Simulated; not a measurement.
Problem. All-electron atom: Bk+ in [Rn] 5f9 6d1 (not the ground configuration). Calculated with a radial shooting solver on a logarithmic mesh with Libxc functionals: scalar-relativistic Kohn-Sham, PBE, spin-polarised, spherical densities, point nucleus; open shells are filled with parallel spins first (spin-orbit coupling, left out, can overturn this in heavy ions). Some entries of the table are withheld. Estimate them.

orbital  occ.  eigenvalue (eV)  <r^2> (bohr^2)  <r> (bohr)
1s down     1        -132377.3       0.0002237     0.01257
1s up       1        -132377.3       0.0002237     0.01257
2s up       1        -25268.45        0.003321     0.05275
2s down     1        -25268.43        0.003321     0.05275
2p up       3        -20544.04        0.003069     0.05000
2p down     3        -20544.02        0.003069     0.05000
3s up       1        -6490.293         0.02130      0.1363
3s down     1        -6489.701         0.02130      0.1363
3p up       3        -5196.580         0.02340      0.1420
3p down     3        -5195.953         0.02340      0.1419
3d up       5        -4172.906         0.01958      0.1295
3d down     5        -4172.409         0.01958      0.1295
4s up       1        -1707.427         0.09719      0.2935
4s down     1        -1707.043         0.09720      0.2935
4p up       3        -1286.221          0.1153      0.3188
4p down     3        -1285.906          0.1153      0.3188
4d up       5        -896.6906          0.1250      0.3298
4d down     5        -896.3383          0.1250      0.3298
4f up       7        -495.3960          0.1203      0.3215
4f down     7        -494.8285          0.1202      0.3214
5s up       1        -391.7399          0.4038      0.6012
5s down     1        -389.8948          0.4024      0.6001
5p up       3        -258.6463          0.5194      0.6804
5p down     3        -256.2525          0.5172      0.6789
5d up       5        -127.8949          0.7087      0.7901
5d down     5        -125.0415          0.7059      0.7883
6s up       1              (1)             (2)       1.326
6s down     1              (3)             (4)       1.334
6p up       3         -30.1096           3.188       1.680
6p down     3         -27.8907           3.269       1.700
5f up       7         -10.1424           1.901         (5)
5f down     2          -7.2812           2.076         (6)
6d up       1          -6.3557           11.30       3.077
6d down     0          -5.1109           12.48       3.230

Solution. 
(1) 6s up eigenvalue (eV): -60.9793
(2) 6s up <r^2> (bohr^2): 1.967
(3) 6s down eigenvalue (eV): -58.1886
(4) 6s down <r^2> (bohr^2): 1.990
(5) 5f up <r> (bohr): 1.231
(6) 5f down <r> (bohr): 1.272

The calculation behind this needed 0.36 s (wall time) on one thread (processor not recorded).
